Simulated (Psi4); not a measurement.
Al₂Br₆, singlet, geometry from GFN2-xTB (such geometries of metal compounds can be far from the true shape). Base run: HF/STO-3G run with Psi4.

The Psi4 input:
```
memory 2 GB

molecule {
0 1
Al    1.76634901   -0.01574211   -0.03442948
Al   -1.73190687   -0.00335535   -0.00237179
Br    0.02320804    1.74316267   -0.03587560
Br    2.71911860    0.00299262    1.99039417
Br    2.66412373   -0.04103957   -2.08418245
Br    0.01112647   -1.76187084    0.01362717
Br   -2.64733679    0.03533373    2.03921336
Br   -2.66715611   -0.03558761   -2.03533780
}

set {
  basis sto-3g
}

energy('scf')
print_variables()
```

Each row names what was changed in the base input (with any setting that the change needs).

```json
[
 {"change": "base", "ΔE vs base (mEh)": "0.000", "SCF cycles": "6", "basis functions": "126"},
 {"change": "damping_percentage = 50", "ΔE vs base (mEh)": "-0.001", "SCF cycles": "100", "basis functions": "126"},
 {"change": "scf_type = direct", "ΔE vs base (mEh)": "0.428", "SCF cycles": "8", "basis functions": "126"},
 {"change": "basis_guess = true", "ΔE vs base (mEh)": "0.000", "SCF cycles": "5", "basis functions": "126"},
 {"change": "guess = huckel", "ΔE vs base (mEh)": "0.000", "SCF cycles": "7", "basis functions": "126"},
 {"change": "cholesky_tolerance = 1e-3 (with scf_type cd)", "ΔE vs base (mEh)": "35.748", "SCF cycles": "6", "basis functions": "126"},
 {"change": "cholesky_tolerance = 1e-6 (with scf_type cd)", "ΔE vs base (mEh)": "0.617", "SCF cycles": "6", "basis functions": "126"},
 {"change": "level_shift = 0.3", "ΔE vs base (mEh)": "0.000", "SCF cycles": "6", "basis functions": "126"},
 {"change": "scf_type = disk_df", "ΔE vs base (mEh)": "0.000", "SCF cycles": "6", "basis functions": "126"},
 {"change": "guess = core", "ΔE vs base (mEh)": "0.000", "SCF cycles": "8", "basis functions": "126"},
 {"change": "e_convergence = 1e-4", "ΔE vs base (mEh)": "0.000", "SCF cycles": "6", "basis functions": "126"},
 {"change": "scf_type = cd", "ΔE vs base (mEh)": "3.211", "SCF cycles": "6", "basis functions": "126"},
 {"change": "scf_initial_accelerator = none", "ΔE vs base (mEh)": "0.000", "SCF cycles": "6", "basis functions": "126"}
]
```
